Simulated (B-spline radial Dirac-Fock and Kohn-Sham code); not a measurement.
# L-shell conversion coefficients of Lv against transition energy

Calculated with an atomic code on a B-spline grid, using a Dirac-Hartree-Slater potential of the neutral atom with a Latter tail (no hole, which puts coefficients of high multipoles low close above an edge), finite nucleus with surface currents. Subshells within 1 keV of threshold and pair formation are left out.

```
energy (keV)        E1       E3      E4       M1      M3        M5
        46.7      1.04    77500  583000      451  855000  3.37e+08
          50     0.883    54000  440000      368  554000  2.06e+08
        51.9     0.809    44300  373000      330  437000  1.57e+08
        52.9     0.774    40000  342000      312  388000  1.36e+08
         100     0.171     1390   12500     48.2    8080  1.17e+06
         101     0.167     1320   11800     46.9    7630  1.09e+06
         200    0.0347     42.1     278     6.51     187      7960
         365   0.00994     2.66    12.5     1.18    11.4       166
         500   0.00553    0.722    2.82    0.483    3.17      27.9
         506   0.00541    0.688    2.67    0.467    3.02      26.1
         513   0.00528    0.652    2.51    0.450    2.87      24.3
         611   0.00389    0.333    1.17    0.275    1.48      9.83
         921   0.00197   0.0793   0.224   0.0862   0.358      1.46
         994   0.00174   0.0620   0.169   0.0694   0.279      1.06
        1000   0.00172   0.0609   0.165   0.0682   0.274      1.03
        1400   0.00101   0.0223  0.0523   0.0260  0.0975     0.277
        2000  0.000581  0.00862  0.0178  0.00913  0.0354    0.0814
        2220  0.000493  0.00665  0.0133  0.00668  0.0266    0.0585
```

Question: How fast do they fall between 1400 and 2220 keV?

Answer: As powers of the energy: E1 E^-1.56, E3 E^-2.63, E4 E^-2.96, M1 E^-2.95, M3 E^-2.81, M5 E^-3.37.
